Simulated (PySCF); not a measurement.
Level of theory: TPSSh-D3(BJ)/def2-TZVP // BP86-D3(BJ)/def2-SVP in PySCF. All species are isolated molecules in the gas phase. One relaxed conformer stands for a flexible species; it need not be the lowest. 

Reference species: [Ti(CH3)4] (neutral, multiplicity 1).

HOMO: -6.78 eV
HOMO–LUMO gap: 4.77 eV

Changed species: [Ti(CH3)2(SH)2] (2 of 4 CH3 replaced by SH; the reference has 0 of 4 CH3 replaced by SH).

### Question
What does the change do to the HOMO and HOMO–LUMO gap?

### Answer
the HOMO falls by 0.24 eV, to -7.02 eV; the HOMO–LUMO gap drops by 0.59 eV, to 4.18 eV.
